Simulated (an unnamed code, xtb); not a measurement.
Ligand exchange: C3H6 + Ga(CH3)2(NH2) → C3H7N + GaH(CH3)2

Species: C3H6 (cyclopropane) `C1CC1`, singlet; Ga(CH3)2(NH2), singlet; C3H7N (cyclopropylamine) `NC1CC1`, singlet; GaH(CH3)2, singlet. The partners trade H for NH2: C–H and Ga–NH2 bonds give way to C–NH2 and Ga–H.

Shapes, held fixed at every level: PBE0-D4/def2-TZVP. Flexible molecules stand in one conformer, not always the lowest. Programs: unnamed code, xtb 6.7.1. Electronic energies: no zero-point or thermal term.

```json
{"level": "GFN0-xTB", "kind": "semi-empirical", "ΔE (kJ/mol)": "-67.5", "less CCSD(T)/def2-TZVPP": "-188.6", "core time (sum over the molecules)": "—"}
{"level": "SPW92/def2-TZVPP", "kind": "LDA", "ΔE (kJ/mol)": "+106.8", "less CCSD(T)/def2-TZVPP": "-14.3", "core time (sum over the molecules)": "15 s"}
{"level": "PBE0-D4/def2-TZVPP", "kind": "global hybrid", "ΔE (kJ/mol)": "+111.2", "less CCSD(T)/def2-TZVPP": "-9.9", "core time (sum over the molecules)": "26 s"}
{"level": "wB97M-V/def2-TZVPP", "kind": "range-separated hybrid", "ΔE (kJ/mol)": "+113.7", "less CCSD(T)/def2-TZVPP": "-7.4", "core time (sum over the molecules)": "1.8 min"}
{"level": "wB97X-V/def2-TZVPP", "kind": "range-separated hybrid", "ΔE (kJ/mol)": "+112.8", "less CCSD(T)/def2-TZVPP": "-8.3", "core time (sum over the molecules)": "79 s"}
{"level": "B2PLYP/def2-TZVPP", "kind": "double hybrid", "ΔE (kJ/mol)": "+121.0", "less CCSD(T)/def2-TZVPP": "-0.1", "core time (sum over the molecules)": "49 s"}
{"level": "CCSD(T)/def2-SVP", "kind": "coupled cluster or CI", "ΔE (kJ/mol)": "+109.9", "less CCSD(T)/def2-TZVPP": "-11.2", "core time (sum over the molecules)": "51 s"}
{"level": "CCSD(T)/def2-TZVPP", "kind": "coupled cluster or CI", "ΔE (kJ/mol)": "+121.1", "less CCSD(T)/def2-TZVPP": "0.0", "core time (sum over the molecules)": "20 min"}
```

The highest level, CCSD(T)/def2-TZVPP, gives ΔE = +121.1 kJ/mol; the levels span -67.5 to +121.1. They disagree on the sign: 7 of 8 are positive. GFN0-xTB strays far from the other rows. The column of differences is taken from that level and isn't an error. No measured value is set beside it here. Relativity is left out for Ga. Outer-core shells of Ga are correlated, in sets that cover them unevenly. Core time is wall time times threads, on shared x86 and Arm servers, and rough.

Cost: 44 timed runs behind this, on 1 to 4 threads of various AMD EPYC, Arm Neoverse and Intel Xeon processors (where recorded). For example: CCSD(T)/def2-SVP single point in the unnamed code (4 runs, 9 to 12 atoms), 1.5 to 8.5 s each on 2 to 4 threads; wB97M-V/def2-TZVPP single point in the unnamed code (4 runs, 9 to 12 atoms), 5.5 to 13 s each on 2 to 4 threads; PBE0-D4/def2-TZVP vibrational analysis in the unnamed code (3 runs, 9 to 12 atoms), 63 s to 3 min each on 2 to 4 threads. This isn't a like-for-like benchmark. Some hosts were shared, and the unnamed code was a development build.
